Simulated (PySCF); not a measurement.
A simulated first-order isotropic EPR spectrum at 34.199 GHz has these lines.

```
  1215.19    1 ###############
  1215.54    1 ###############
  1216.71    1 ###############
  1217.07    1 ###############
  1217.18    2 ##############################
  1217.54    2 ##############################
  1218.71    2 ##############################
  1218.76    1 ###############
  1219.06    2 ##############################
  1219.11    1 ###############
  1219.18    1 ###############
  1219.53    1 ###############
  1220.28    1 ###############
  1220.63    1 ###############
  1220.70    1 ###############
  1220.75    2 ##############################
  1221.06    1 ###############
  1221.10    2 ##############################
  1222.28    2 ##############################
  1222.63    2 ##############################
  1222.75    1 ###############
  1223.10    1 ###############
  1224.27    1 ###############
  1224.63    1 ###############
```
Columns: field (mT), relative intensity.

Task: What is g?

Result: The pattern is symmetric about 1219.91 mT, so g = hν/(μB·B0) = 34199/(13.99624 × 1219.91) = 2.0030, a shift of +0.7 × 10⁻³ from the free-electron value.

Task: Take the pattern apart into splittings.

Result: The first two lines at either end are about 0.35 mT apart, which is the smallest coupling, and their intensity ratio 1:1 counts the nuclei that share it. In full: a 1:1 doublet of 3.57 mT (100 MHz), from 1 nucleus of spin 1/2; a 1:2:1 triplet of 2.00 mT (56 MHz), from 2 nuclei of spin 1/2; a 1:1 doublet of 1.53 mT (43 MHz), from 1 nucleus of spin 1/2; a 1:1 doublet of 0.35 mT (10 MHz), from 1 nucleus of spin 1/2. Check: Σ 2nI·a is the distance from the first to the last line, 9.44 mT.

Task: The radical has the formula C4H4FO2S. Propose a structure, and say which nuclei carry the couplings.

Result: The pattern alone needn't single out one isomer; the structure behind this simulation is `O=S1(C=C[C](F)C1)=O` [radical], numbered [O:1]=[S:2]1(=[O:3])[CH:4]=[CH:5][C:6]([F:7])[CH2:8]1 (hydrogens: H9 on C4; H10 on C5; H11, H12 on C8). 3.57 mT: 19F at F7 (1 bond from C6; computed sign +); 2.00 mT: 1H at H11/H12 (2 bonds from C6; computed sign +); 1.53 mT: 1H at H9 (1 bond from C4; computed sign −); 0.35 mT: 1H at H10 (2 bonds from C6, on C5 of spin population -0.22; computed sign +). The largest Mulliken spin populations are on C4 (+0.61), C6 (+0.56) and C5 (-0.22). The angles at C4 add up to 360.0°, so it is planar; its axial dipolar tensor and the negative coupling of its proton fit spin in a p orbital normal to that plane. Main spin sites, with 60 % or more of the largest population: C4, C6; positions count bonds from the nearest.

Level of theory: UKS B3LYP, pcH-1 on C F H O S, non-relativistic, mean-field spin-orbit, GIAO in PySCF 2.14.0. Isolated species at its GFN2-xTB geometry, gas phase. The geometry wasn't refined by DFT: couplings that depend on bond lengths, twists or pyramidal angles can differ widely from those at the functional's own minimum. Stability of the SCF solution: not tested.

Nuclei that the bonding pattern makes equivalent are averaged, as if the motion that swaps them (rotation, inversion, ring flip) were fast.

Rare isotopes and splittings under 0.04 mT were left out of the simulation.

The PySCF run behind this (12 atoms in its input) took 73 s (wall time) on one thread of Arm Neoverse V2, with a peak memory of 0.92 GiB. The host was shared with other jobs, which can slow a run.
